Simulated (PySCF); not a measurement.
B(Cl)(OH)2(NH3) (BClH5NO2), SMILES N.OB(O)Cl (of its parts, which are bonded in the computed structure), neutral, multiplicity 1. Atoms are numbered in the order given.

```xyz
10

B     -0.1389    -0.3972     0.0393
Cl    -0.0587     1.5030     0.2416
O      0.1117    -1.0432     1.2650
H      0.3079    -0.3985     1.9492
O     -1.2117    -0.8757    -0.7276
H     -1.9704    -1.0311    -0.1588
N      1.1376    -0.6611    -0.9741
H      1.3008    -1.6669    -1.0475
H      1.9786    -0.1990    -0.6294
H      0.9128    -0.2912    -1.8985
```

The structure is a stationary point at PBE0-D3(BJ)/def2-SVP. One conformer was computed; it need not be the lowest.

These are PySCF with PBE/pcSseg-1 values and carry that method's errors.

GIAO shieldings, no solvent; atoms listed in one row are averaged. δ = σ(ref) − σ: ¹¹B against BF3 (σ = 83.9 ppm); ³⁵Cl against HCl (σ = 936.5 ppm); ¹⁷O against H2O (σ = 334.3 ppm); ¹H against TMS (σ = 31.49 ppm); ¹⁵N against NH3 (σ = 267.0 ppm), references at their B3LYP-D3(BJ)/def2-TZVP geometries, non-relativistic (without spin–orbit terms, shifts of atoms bonded to Cl or Br come out too high).

```tsv
nucleus	atoms	count	δ (ppm)
¹¹B	B1	1	-9.5
³⁵Cl	Cl2	1	66.8
¹⁷O	O3	1	92.7
¹⁷O	O5	1	88.7
¹H	H8, H9, H10	3	2.85
¹H	H4	1	1.46
¹H	H6	1	1.32
¹⁵N	N7	1	78.2
```
